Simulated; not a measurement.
Total energies of ZrCp2(CCH)2 (C14H12Zr) from the program at PBE0-D4/def2-SVP, gas phase (1 Eh = 27.2114 eV = 2625.5 kJ/mol). The reference geometry is relaxed at PBE-D4/def2-SVP.

```xyz
27

Zr   -0.123    0.063   -0.091
C     2.353   -0.391   -0.220
C     2.164    0.926   -0.727
C     1.428    0.827   -1.948
C     1.160   -0.548   -2.192
C     1.720   -1.304   -1.117
H     2.894   -0.658    0.696
H     2.509    1.857   -0.261
H     1.104    1.669   -2.569
H     0.600   -0.956   -3.040
H     1.675   -2.395   -1.009
C     0.129   -1.339    1.970
C    -1.245   -1.446    1.614
C    -1.841   -0.159    1.769
C    -0.844    0.739    2.247
C     0.379    0.017    2.359
H     0.860   -2.157    1.966
H    -1.753   -2.347    1.253
H    -2.880    0.100    1.531
H    -0.987    1.804    2.459
H     1.336    0.425    2.707
C    -0.712    2.186   -0.318
C    -1.100    3.350   -0.502
H    -1.444    4.364   -0.666
C    -1.616   -1.028   -1.311
C    -2.497   -1.567   -1.999
H    -3.268   -2.032   -2.601
```

```csv
state,geometry,energy (Eh)
charge 0 singlet,reference,-586.68676
charge 1 doublet,reference,-586.38561
charge -1 doublet,reference,-586.71058
free Zr atom (triplet),–,-46.86982
free C atom (triplet),–,-37.76066
free H atom (doublet),–,-0.50029
```

In the def2 sets Zr takes a core potential; there is no spin–orbit coupling.

Q: Work out the vertical ionisation energy to the doublet.

A: E(charge 1 doublet) − E(charge 0 singlet) = -586.38561 − (-586.68676) = 0.30115 Eh = 8.19 eV. For comparison, −ε of the highest occupied level is 6.71 eV at this level, 1.48 eV less.

Q: Work out the vertical electron affinity, to the doublet.

A: E(charge 0 singlet) − E(charge -1 doublet) = -586.68676 − (-586.71058) = 0.02382 Eh = 0.65 eV. The basis lacks diffuse functions, which makes affinities too small.

Q: Give the fundamental gap IE − EA, the Mulliken electronegativity (IE + EA)/2 and the hardness (IE − EA)/2.

A: From the values in Eh: IE − EA = 0.30115 − 0.02382 = 0.27733 Eh = 7.55 eV; (IE + EA)/2 = 4.42 eV; (IE − EA)/2 = 3.77 eV. The HOMO–LUMO gap of the same run is 4.76 eV, 2.79 eV smaller than the fundamental gap.

Q: What is the binding energy per atom against free atoms?

A: Atoms: 1 × (-46.86982) + 14 × (-37.76066) + 12 × (-0.50029) = -581.52254 Eh. Binding: -581.52254 − (-586.68676) = 5.16422 Eh = 140.53 eV, or 5.20 eV for each of 27 atoms (no zero-point energy, no counterpoise term).

At PBE0-D4/def2-SVP the highest occupied level of the charge -1 doublet lies above zero (up to 0.78 eV). By energy differences its removal costs 0.65 eV (vertical, to the charge 0 singlet, at PBE0-D4/def2-SVP); self-interaction error and the lack of diffuse functions both raise the level.

Timing: 3 timed runs behind this (PBE0-D4/def2-SVP single point; inputs of 27 atoms) took 17 s to 2.2 min of wall time each, on 4 threads of Arm Neoverse V2. Launch command: `dft run in.yaml --threads 4 --pin off --events-out ev --progress --plain --max-ram 6963MiB`. The hosts were shared, and the program was a development build.
